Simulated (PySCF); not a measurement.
## Substituent chemical shifts

Parent skeleton `[N:1]#[C:2][CH2:3][SiH2:4][CH2:5][SiH3:6]`; one hydrogen on atom 6 is replaced by X. Hydrogens on one atom are averaged.

Theoretical values (PySCF 2.14): PBE0/pcSseg-1 with gauge-including orbitals, geometry from GFN2-xTB. Equivalent nuclei averaged, no relativistic terms, isolated molecule, single conformer.

References, each an isolated molecule treated in the same way: NH3 for 15N; TMS for 13C and 29Si and 1H.

Q: Give δ (ppm) for X = iPr, OSiH3, CHO, cPr, SSiH3, CH2F, NMe2, CCl3, NHCOCH3.

A: 
| X | SMILES | N1 | C2 | C3 | Si4 | C5 | Si6 | H(C3) | H(Si4) | H(C5) |
| --- | --- | --- | --- | --- | --- | --- | --- | --- | --- | --- |
| iPr | CC(C)[SiH2]C[SiH2]CC#N | 295.9 | 122.5 | -1.9 | -38.8 | -16.4 | -35.1 | 1.61 | 4.45 | 0.11 |
| OSiH3 | N#CC[SiH2]C[SiH2]O[SiH3] | 296.1 | 121.6 | -1.2 | -41.4 | 0.1 | -26.1 | 1.45 | 4.47 | 0.30 |
| CHO | N#CC[SiH2]C[SiH2]C=O | 292.9 | 125.0 | 4.5 | -45.6 | -17.6 | -48.7 | 1.39 | 4.84 | 0.23 |
| cPr | N#CC[SiH2]C[SiH2]C1CC1 | 295.9 | 122.7 | -1.8 | -39.7 | -9.6 | -30.9 | 1.60 | 4.41 | 0.39 |
| SSiH3 | N#CC[SiH2]C[SiH2]S[SiH3] | 297.5 | 123.3 | -1.9 | -41.6 | -9.0 | -25.8 | 1.96 | 4.56 | 0.49 |
| CH2F | N#CC[SiH2]C[SiH2]CF | 296.5 | 123.0 | -2.0 | -39.3 | -12.2 | -46.2 | 1.73 | 4.47 | 0.24 |
| NMe2 | CN(C)[SiH2]C[SiH2]CC#N | 295.6 | 122.9 | -2.2 | -38.8 | -11.1 | -33.0 | 1.63 | 4.52 | 0.23 |
| CCl3 | N#CC[SiH2]C[SiH2]C(Cl)(Cl)Cl | 298.2 | 121.8 | 0.0 | -41.8 | -8.3 | -14.4 | 1.71 | 4.31 | 0.86 |
| NHCOCH3 | CC(=O)N[SiH2]C[SiH2]CC#N | 293.4 | 128.1 | -2.8 | -35.4 | -4.5 | -43.8 | 1.67 | 4.53 | 0.47 |

Q: Which position responds most, and to which substituents?

A: Si6: from -48.7 ppm with CHO to -14.4 ppm with CCl3.

Experimental scales use liquid or dissolved standards, which lie at an offset from isolated NH3 (liquid NH3: subtract about 20 ppm). Unscaled 15N shifts of sp2 nitrogen come out 20 to 40 ppm too high even then.

Cost: 9 timed runs behind this (PBE0/pcSseg-1 NMR shielding; inputs of 17 to 24 atoms) took 35 to 97 s of wall time each (median 40 s), on one thread of various Arm Neoverse and Intel Xeon processors. The hosts were shared with other jobs, which can slow a run.
